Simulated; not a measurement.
C+, 5 electrons, occupied as [He] 2s2 2p1. Calculated with a radial shooting solver on a logarithmic mesh with Libxc functionals: non-relativistic Kohn-Sham, exchange-only r2SCAN, spin-polarised, spherical densities, point nucleus; open shells are filled with parallel spins first; meta-GGA in the generalised Kohn-Sham scheme.

Local quantities along the radius. ELF = 1/(1 + alpha^2) is the electron localisation function; alpha = (tau - tau_W)/tau_unif compares the Pauli kinetic energy density with that of the uniform gas (summed over spins); r v_xc is r times the local exchange-correlation potential of spin up (hartree bohr, multiplicative part alone).

r (bohr)    ELF      alpha    r v_xc
0.009287  1.000  0.0007885  -0.08496
0.01143   1.000  0.0008169  -0.09659
0.01408   1.000  0.0008535   -0.1106
0.01733   1.000  0.0009012   -0.1275
0.02134   1.000  0.0009642   -0.1477
0.02628   1.000   0.001049   -0.1716
0.03235   1.000   0.001165   -0.1997
0.03983   1.000   0.001327   -0.2324
0.04865   1.000   0.001553   -0.2684
0.0599    1.000   0.001902   -0.3104
0.07375   1.000   0.002453   -0.3567
0.0908    1.000   0.003373   -0.4062
0.1118    1.000   0.005018   -0.4570
0.1376    1.000   0.008221   -0.5063
0.1695    1.000    0.01513   -0.5511
0.2086    0.999    0.03193   -0.5902
0.2569    0.994    0.07881   -0.6331
0.3163    0.950     0.2294   -0.6971
0.3894    0.628     0.7698   -0.2563
0.4794    0.133      2.554   -0.3253
0.5903    0.049      4.407   -0.4583
0.7268    0.142      2.458   -0.4488
0.8948    0.620     0.7824   -0.7641
1.102     0.877     0.3740   -0.7816
1.346     0.924     0.2858   -0.8328
1.657     0.918     0.2981   -0.8318
2.04      0.866     0.3931   -0.7761
2.511     0.705     0.6461   -0.5011
3.092     0.348      1.367  -0.08907
3.807     0.066      3.752  -0.06009
4.687     0.006      13.00  -0.09833
5.771     0.000      57.00  -0.05112

On this mesh the ELF has minima near r = 0.59 bohr, which separate the shells, and maxima near 1.5 (0.93).

The calculation behind this took 0.06 s of wall time on one thread (processor not recorded).
